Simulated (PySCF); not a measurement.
HBe, charge +1, singlet, geometry from GFN2-xTB (such geometries of metal compounds can be far from the true shape); M062X/6-31G*, IEF-PCM(dimethylsulfoxide) (PySCF).

Here is a job for PySCF.
```python
from pyscf import gto, scf, dft, solvent

mol = gto.M(
    atom='''
Be   -0.00000000   -0.00000000   -0.27954691
H     0.00000000    0.00000000    1.11818766
''',
    basis='6-31g*',
    charge=1,
    verbose=4,
)

mf = dft.RKS(mol)
mf.xc = 'm062x'
mf = mf.PCM()
mf.with_solvent.method = 'IEF-PCM'
mf.with_solvent.eps = 46.826
mf.with_solvent.vdw_scale = 1.1
mf.kernel()
```

Write the output that PySCF gives for this input, abridged.


```
PySCF version 2.14.0

[INPUT] verbose = 4
[INPUT] num. atoms = 2
[INPUT] num. electrons = 4
[INPUT] charge = 1
[INPUT] spin (= nelec alpha-beta = 2S) = 0
[INPUT] symmetry False subgroup None
[INPUT] Mole.unit = angstrom
[INPUT] Symbol           X                Y                Z      unit          X                Y                Z       unit  Magmom
[INPUT]  1 Be     0.000000000000   0.000000000000  -0.279546910000 AA    0.000000000000   0.000000000000  -0.528267098868 Bohr   0.0
[INPUT]  2 H      0.000000000000   0.000000000000   1.118187660000 AA    0.000000000000   0.000000000000   2.113068433268 Bohr   0.0

nuclear repulsion = 1.51438541273255
number of shells = 8
number of NR pGTOs = 31
number of NR cGTOs = 16
basis = 6-31g*
ecp = {}

******** <class 'pyscf.solvent._attach_solvent.PCMRKS'> ********
method = PCMRKS
initial guess = minao
damping factor = 0
level_shift factor = 0
DIIS = <class 'pyscf.scf.diis.CDIIS'>
diis_start_cycle = 1
diis_space = 8
diis_damp = 0
SCF conv_tol = 1e-09
SCF conv_tol_grad = None
SCF max_cycles = 50
direct_scf = True
direct_scf_tol = 1e-13
XC library pyscf.dft.libxc version 7.1.2
    S. Lehtola, C. Steigemann, M. J. T. Oliveira, and M. A. L. Marques,  SoftwareX 7, 1–5 (2018)
XC functionals = m062x
    Y. Zhao and D. G. Truhlar,  Theor. Chem. Acc. 120, 215 (2008)
    Y. Zhao and D. G. Truhlar,  Theor. Chem. Acc. 120, 215 (2008)
radial grids:
    Treutler-Ahlrichs [JCP 102, 346 (1995); DOI:10.1063/1.469408] (M4) radial grids

becke partition: Becke, JCP 88, 2547 (1988); DOI:10.1063/1.454033
pruning grids: <function nwchem_prune>
grids dens level: 3
symmetrized grids: False
atomic radii adjust function: <function treutler_atomic_radii_adjust>
small_rho_cutoff = 0
******** <class 'pyscf.solvent.pcm.PCM'> (In testing) ********

WARN: PCM is an experimental feature. It is still in testing.
Features and APIs may be changed in the future.

lebedev_order = 29 (302 grids per sphere)
eps = 46.826
frozen = False
Set gradient conv threshold to 3.16228e-05
Initial guess from minao.
tot grids = 23536
PCM E_diel = -0.00147271796956119
Solvent Energy = -0.00147271796956119
init E= -15.1747632200042
  HOMO = -0.398564372285079  LUMO = -0.107220128300241  gap/eV = 7.92788
PCM E_diel = -0.169693127101778
Solvent Energy = -0.169693127101778
cycle= 1 E= -15.0957792503462  delta_E= 0.079  |g|= 0.112  |ddm|= 1.19
  HOMO = -0.426002391738845  LUMO = -0.0656811326233291  gap/eV = 9.80484
PCM E_diel = -0.178611044321008
Solvent Energy = -0.178611044321008
cycle= 2 E= -15.11159280957  delta_E= -0.0158  |g|= 0.0402  |ddm|= 0.279
  HOMO = -0.40496593266818  LUMO = -0.0522492501116456  gap/eV = 9.59791
PCM E_diel = -0.181019956454816
Solvent Energy = -0.181019956454816
cycle= 3 E= -15.1128944715541  delta_E= -0.0013  |g|= 0.0112  |ddm|= 0.0553
  HOMO = -0.405323217769772  LUMO = -0.049094441943291  gap/eV = 9.69348
PCM E_diel = -0.182692096798516
Solvent Energy = -0.182692096798516
cycle= 4 E= -15.1131030830725  delta_E= -0.000209  |g|= 0.00155  |ddm|= 0.0272
  HOMO = -0.405075675808735  LUMO = -0.0518488069378273  gap/eV = 9.61179
PCM E_diel = -0.183006053918162
Solvent Energy = -0.183006053918162
cycle= 5 E= -15.1131072198775  delta_E= -4.14e-06  |g|= 0.000173  |ddm|= 0.00457
  HOMO = -0.40505835509876  LUMO = -0.051834478355671  gap/eV = 9.61171
PCM E_diel = -0.183022718511598
Solvent Energy = -0.183022718511598
cycle= 6 E= -15.1131072362313  delta_E= -1.64e-08  |g|= 1.24e-05  |ddm|= 0.000338
  HOMO = -0.405056577254133  LUMO = -0.0518627913738829  gap/eV = 9.61089
PCM E_diel = -0.183023764411418
Solvent Energy = -0.183023764411418
cycle= 7 E= -15.1131072363278  delta_E= -9.65e-11  |g|= 1.51e-06  |ddm|= 2.61e-05
  HOMO = -0.405056410803381  LUMO = -0.0518596405825473  gap/eV = 9.61097
PCM E_diel = -0.183023847331696
Solvent Energy = -0.183023847331696
Extra cycle  E= -15.1131072363293  delta_E= -1.48e-12  |g|= 2.73e-07  |ddm|= 3.23e-06
converged SCF energy = -15.1131072363293
```
